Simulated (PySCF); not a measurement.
Isomers of [C6H14P]+.

All values: PBE0/pcSseg-1 (PySCF) at GFN2-xTB geometries, gas phase, one conformer each.

(1) Rank by the highest Hirshfeld charge on any atom, highest value first.
A. `[CH3:1][CH2:2][C@@H:3]1[C@H:4]([CH3:5])[P@H+:6]1[CH3:7]` (charge +1) with C1–C2–C3–C4 155°
B. `[CH3:1][C@@H:2]1[CH2:3][P@@H+:4]([CH3:5])[C@@H:6]1[CH3:7]` (charge +1) with C1–C2–C3–P4 -99°, C2–C3–P4–C5 -137°, C3–P4–C6–C7 141°, C1–C2–C6–P4 97°
C. `C[P+](C)(C)C1CC1`
D. `[CH3:1][CH2:2][C@@H:3]1[PH2+:4][C@@H:5]1[CH2:6][CH3:7]` (charge +1) with C1–C2–C3–P4 -75°, P4–C5–C6–C7 -174°
E. `[CH2:1]=[CH:2][PH2+:3][C:4]([CH3:5])([CH3:6])[CH3:7]` (charge +1) with C1–C2–P3–C4 109°

(2) Rank by the lowest Hirshfeld charge on any atom, lowest value first.
A. `[CH2:1]=[CH:2][P+:3]([CH3:4])([CH3:5])[CH2:6][CH3:7]` (charge +1) with C1–C2–P3–C4 -7°, C2–P3–C6–C7 -62°
B. `[CH2:1]1[CH2:2][CH2:3][CH2:4][PH2+:5][CH2:6][CH2:7]1` (charge +1) with C7–C1–C2–C3 -108°, C1–C2–C3–C4 74°, C2–C3–C4–P5 -49°, C3–C4–P5–C6 65°
C. `[CH2:1]=[CH:2][PH2+:3][C:4]([CH3:5])([CH3:6])[CH3:7]` (charge +1) with C1–C2–P3–C4 109°

(3) Rank by HOMO energy, lowest first.
A. `[CH2:1]=[CH:2][P@@H+:3]([CH3:4])[CH2:5][CH2:6][CH3:7]` (charge +1) with C1–C2–P3–C4 122°, C2–P3–C5–C6 -174°, P3–C5–C6–C7 -56°
B. `[CH3:1][CH2:2][C@@H:3]1[CH2:4][P@@H+:5]1[CH2:6][CH3:7]` (charge +1) with C1–C2–C3–C4 151°, C4–P5–C6–C7 -175°
C. `[CH3:1][CH2:2][C@@H:3]1[PH2+:4][C@@H:5]1[CH2:6][CH3:7]` (charge +1) with C1–C2–C3–P4 -75°, P4–C5–C6–C7 -174°
D. `[CH3:1][C@@H:2]1[CH2:3][CH2:4][P@@H+:5]([CH3:6])[CH2:7]1` (charge +1) with C1–C2–C3–C4 -71°, C2–C3–C4–P5 -33°, C3–C4–P5–C6 -113°, C4–P5–C7–C2 19°
E. `[CH3:1]/[CH:2]=[CH:3]/[PH2+:4][CH:5]([CH3:6])[CH3:7]` (charge +1) with C2–C3–P4–C5 -114°, C3–P4–C5–C6 64°

Answers

(1) C (+0.491 e), B (+0.474 e), E (+0.455 e), A (+0.429 e), D (+0.322 e).

(2) A (-0.125 e), C (-0.107 e), B (-0.072 e).

(3) D (-13.61 eV), B (-13.28 eV), C (-13.12 eV), A (-12.90 eV), E (-12.44 eV).

All values together:

| SMILES | HOMO (eV) | LUMO (eV) | lowest IAO charge (e) | highest IAO charge (e) | lowest Hirshfeld charge (e) | highest Hirshfeld charge (e) |
| --- | --- | --- | --- | --- | --- | --- |
| C=C[P+](C)(C)CC | -12.85 | -5.20 | -0.642 (C) | +1.213 (P) | -0.125 (C) | +0.483 (P) |
| C=C[PH2+]C(C)(C)C | -13.03 | -5.67 | -0.430 (C) | +0.891 (P) | -0.107 (C) | +0.455 (P) |
| C1CCC[PH2+]CC1 | -13.27 | -4.12 | -0.465 (C) | +0.900 (P) | -0.072 (C) | +0.472 (P) |
| C[P+](C)(C)C1CC1 | -13.12 | -3.23 | -0.644 (C) | +1.235 (P) | -0.127 (C) | +0.491 (P) |
| C=C[PH2+]CC(C)C | -13.03 | -5.53 | -0.461 (C) | +0.923 (P) | -0.111 (C) | +0.471 (P) |
| CC[C@@H]1C[P@@H+]1CC | -13.28 | -5.12 | -0.436 (C) | +0.880 (P) | -0.107 (C) | +0.431 (P) |
| CC[C@@H]1[PH2+][C@@H]1CC | -13.12 | -6.77 | -0.418 (C) | +0.435 (P) | -0.100 (C) | +0.322 (P) |
| C=C[P@@H+](C)CCC | -12.90 | -5.29 | -0.640 (C) | +1.071 (P) | -0.118 (C) | +0.473 (P) |
| C[C@@H]1CC[P@@H+](C)C1 | -13.61 | -4.00 | -0.635 (C) | +1.042 (P) | -0.116 (C) | +0.480 (P) |
| CC[C@@H]1[C@H](C)[P@H+]1C | -12.94 | -4.76 | -0.617 (C) | +0.884 (P) | -0.107 (C) | +0.429 (P) |
| C/C=C/[PH2+]C(C)C | -12.44 | -5.29 | -0.436 (C) | +0.916 (P) | -0.104 (C) | +0.458 (P) |
| C[C@@H]1C[P@@H+](C)[C@@H]1C | -13.33 | -4.70 | -0.636 (C) | +1.013 (P) | -0.114 (C) | +0.474 (P) |

Conformers: `[CH2:1]=[CH:2][P+:3]([CH3:4])([CH3:5])[CH2:6][CH3:7]` (charge +1) with C1–C2–P3–C4 -7°, C2–P3–C6–C7 -62°; `[CH2:1]=[CH:2][PH2+:3][C:4]([CH3:5])([CH3:6])[CH3:7]` (charge +1) with C1–C2–P3–C4 109°; `[CH2:1]1[CH2:2][CH2:3][CH2:4][PH2+:5][CH2:6][CH2:7]1` (charge +1) with C7–C1–C2–C3 -108°, C1–C2–C3–C4 74°, C2–C3–C4–P5 -49°, C3–C4–P5–C6 65°; `[CH2:1]=[CH:2][PH2+:3][CH2:4][CH:5]([CH3:6])[CH3:7]` (charge +1) with C1–C2–P3–C4 122°, C2–P3–C4–C5 177°, P3–C4–C5–C6 -67°; `[CH3:1][CH2:2][C@@H:3]1[CH2:4][P@@H+:5]1[CH2:6][CH3:7]` (charge +1) with C1–C2–C3–C4 151°, C4–P5–C6–C7 -175°; `[CH3:1][CH2:2][C@@H:3]1[PH2+:4][C@@H:5]1[CH2:6][CH3:7]` (charge +1) with C1–C2–C3–P4 -75°, P4–C5–C6–C7 -174°; `[CH2:1]=[CH:2][P@@H+:3]([CH3:4])[CH2:5][CH2:6][CH3:7]` (charge +1) with C1–C2–P3–C4 122°, C2–P3–C5–C6 -174°, P3–C5–C6–C7 -56°; `[CH3:1][C@@H:2]1[CH2:3][CH2:4][P@@H+:5]([CH3:6])[CH2:7]1` (charge +1) with C1–C2–C3–C4 -71°, C2–C3–C4–P5 -33°, C3–C4–P5–C6 -113°, C4–P5–C7–C2 19°; `[CH3:1][CH2:2][C@@H:3]1[C@H:4]([CH3:5])[P@H+:6]1[CH3:7]` (charge +1) with C1–C2–C3–C4 155°; `[CH3:1]/[CH:2]=[CH:3]/[PH2+:4][CH:5]([CH3:6])[CH3:7]` (charge +1) with C2–C3–P4–C5 -114°, C3–P4–C5–C6 64°; `[CH3:1][C@@H:2]1[CH2:3][P@@H+:4]([CH3:5])[C@@H:6]1[CH3:7]` (charge +1) with C1–C2–C3–P4 -99°, C2–C3–P4–C5 -137°, C3–P4–C6–C7 141°, C1–C2–C6–P4 97°.

Run times: 12 timed runs behind this (PBE0/pcSseg-1 NMR shielding; inputs of 21 atoms) took 24 s to 1.7 min of wall time each (median 58 s), on one thread of various Arm Neoverse and Intel Xeon processors (where recorded). Some hosts were shared, so the times are rough.
